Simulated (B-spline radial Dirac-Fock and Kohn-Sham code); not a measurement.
## Binding energies of Cm⁹¹⁺

System: curium as Cm⁹¹⁺, 1s2 2s2 2p1; nuclear rms radius 5.8153 fm (A = 247).

Calculated with a radial finite-basis atomic code, using Dirac-Fock energy differences between relaxed states, corrected for Breit and QED terms. Electron correlation is not included. Energies are counted from the vacuum level.

All terms are in eV, carry their sign (relaxation lowers the binding energy) and add up to the binding energy; ⟨r⟩ is the mean radius of the orbital in the initial state.

```csv
subshell,−ε (Koopmans),relaxation,Breit,self-energy,vacuum polarisation,binding energy,⟨r⟩ (bohr)
K,141951.7,-11.29,-439.74,-412.11,109.55,141198.1,0.013
L1,35651.4,-0.95,-52.87,-74.68,19.16,35542.0,0.051
"L2,3",31895.3,-0.90,-47.28,-9.39,0.86,31838.6,0.051
```

For the deepest level, K (1s), the Breit terms make up -0.311 % of the binding energy, QED -0.214 % and orbital relaxation -0.008 %.

Going to the tabulated ground configuration of the next ion removes an electron from L2,3 (2p), computed at 31838.6 eV. NIST lists 35200 ± 300 eV as the ionisation energy of this species (theoretical), +3361.45 eV from the computed value. Where a p, d or f shell is open in either ion the computed value averages over both j values and all terms, while the table refers to the lowest levels; that difference holds spin-orbit splitting (largest in heavy or highly charged ions), term energies where several electrons share open shells, and correlation, and it can reach 10 % or more.
